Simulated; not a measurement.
Am55+, 40 electrons, occupied as [Kr] 4d4.

All-electron calculation, scalar-relativistic Kohn-Sham, exchange-only LDA, spin-polarised, spherical densities, point nucleus; open shells are filled with parallel spins first (spin-orbit coupling, left out, can overturn this in heavy ions). Program: a radial shooting solver on a logarithmic mesh with Libxc functionals.

Energy parts (eV):
| part | energy |
|---|---|
| total | -763789.43 |
| kinetic | 924425.44 |
| electron-nucleus | -1823586.74 |
| Hartree | 145092.16 |
| exchange | -9720.29 |

Orbitals (lengths in bohr, moments of r in powers of bohr; r(max) is where P^2 peaks):
orbital  occ.  eigenvalue (eV)    r(max)      <r>  <1/r>      <r^2>
1s up       1        -128550.8  0.007647  0.01299  130.6  0.0002383
1s down     1        -128550.5  0.007647  0.01299  130.6  0.0002383
2s up       1        -26749.22   0.04590  0.05452  30.78   0.003543
2s down     1        -26742.89   0.04590  0.05451  30.78   0.003543
2p up       3        -22483.68   0.03962  0.05129  25.17   0.003227
2p down     3        -22478.04   0.03962  0.05129  25.18   0.003227
3s up       1        -8948.503    0.1296   0.1395  11.43    0.02227
3s down     1        -8944.031    0.1296   0.1394  11.44    0.02225
3p up       3        -7765.403    0.1330   0.1439  9.877    0.02400
3p down     3        -7760.552    0.1330   0.1438  9.881    0.02397
3d up       5        -6822.460    0.1085   0.1306  9.127    0.01983
3d down     5        -6816.404    0.1085   0.1305  9.128    0.01981
4s up       1        -4138.711    0.2763   0.2809  5.461    0.08884
4s down     1        -4123.153    0.2762   0.2809  5.460    0.08887
4p up       3        -3707.371    0.2919   0.2959  4.871    0.09919
4p down     3        -3692.050    0.2918   0.2961  4.868    0.09929
4d up       4        -3333.479    0.2867   0.2938  4.525    0.09878
4d down     0        -3318.076    0.2866   0.2940  4.524    0.09890

The highest occupied level is 4d up at -3333.5 eV. For comparison, the ionisation energy in NIST's Atomic Spectra Database is 3402 eV (theoretical). In exact Kohn-Sham theory the highest level is minus the ionisation energy; the functional's error, spin-orbit coupling or QED terms that a run lacks, the filling of open shells and the uncertainty of a tabulated value can all part the two. Summed over all electrons, <r^2> = 1.582 bohr^2, which gives a Langevin (diamagnetic) susceptibility term of -1.25 x 10^-6 cm^3/mol. Spin moment in Bohr magnetons: 4. The density falls to 0.001 e/bohr^3 at r = 0.81 bohr.

Cost: the run behind this took 0.2 s of wall time on one thread (processor not recorded).
